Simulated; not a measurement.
The same substitution along the group B, Ga, In.

Isolated molecules relaxed with PBE0-D4/def2-TZVP; ΔE leaves out vibrations. CBS: MP2 limit from def2 TZ/QZ plus the TZ coupled-cluster correction, frozen cores. This one scheme is used for every species. Functionals use def2-TZVPP. Elements past krypton have def2 core potentials. For Ga, In outer-core shells are correlated without core-valence functions, which leaves a few kJ/mol of doubt a bond. Scalar relativity is left out up to krypton. Each species was taken in one conformer, which may not be the lowest. Close contacts that the SMILES don't draw, and that count in the energies: Ga···O 2.21 Å in `OC[CH2][GaH2]`; In···O 2.48 Å in `OC[CH2][InH2]`.

```tsv
reaction	r2SCAN-D4 (kJ/mol)	CCSD(T)/CBS(def2) (kJ/mol)
`BCCO` + `S[SiH2]S` → `OCS[SiH2]S` + `BC`	-12	-5
`OC[CH2][GaH2]` + `S[SiH2]S` → `OCS[SiH2]S` + `[CH3][GaH2]`	17	24
`OC[CH2][InH2]` + `S[SiH2]S` → `OCS[SiH2]S` + `[CH3][InH2]`	12	23
```

Largest T1 diagnostic: 0.013, for `[CH3][InH2]`.

Wall-clock times of runs on species here: PBE0-D4/def2-TZVP vibrational analysis (7 runs), 38 s to 2.3 min each. They ran on 2 to 4 threads of various Arm Neoverse and Intel Xeon processors (where recorded). Some shared hosts; development build.
